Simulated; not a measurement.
Task: These are the eigenvalues of the occupied orbitals of an atom or ion with whole-number occupations (hartree). All-electron calculation, scalar-relativistic Kohn-Sham, PBE, spin-unpolarised, spherical densities, finite nucleus; Fermi nuclear charge, rms radius of each element as measured or else 0.836 A^(1/3) + 0.57 fm. Program: a radial shooting solver on a logarithmic mesh with Libxc functionals.

1s: -6399.337
2s: -1279.869
2p: -986.2813
3s: -339.5565
3p: -260.7621
3d: -209.0732
4s: -95.01234
4p: -69.47095
4d: -49.77992
4f: -30.93758
5s: -23.81058
5p: -15.41624
5d: -8.38990
6s: -4.21223
6p: -2.09458
5f: -1.94713
7s: -0.57655
6d: -0.51938

Which element is it, and in what charge state? The configuration may be excited.

Result: Z = 108, hassium, charge +1: Hs+ in [Rn] 5f14 6d5 7s2. The list shows which subshells hold electrons but not how many an open one holds; the 1s level, -6399.3 hartree, gives Z - s = 113.1 by -(Z - s)^2/2, which with screening and relativity narrows Z to a few neighbours, and the depths of the outer levels then fix element, charge and occupations together.

Run time: the run behind this took 0.2 s of wall time on one thread (processor not recorded).
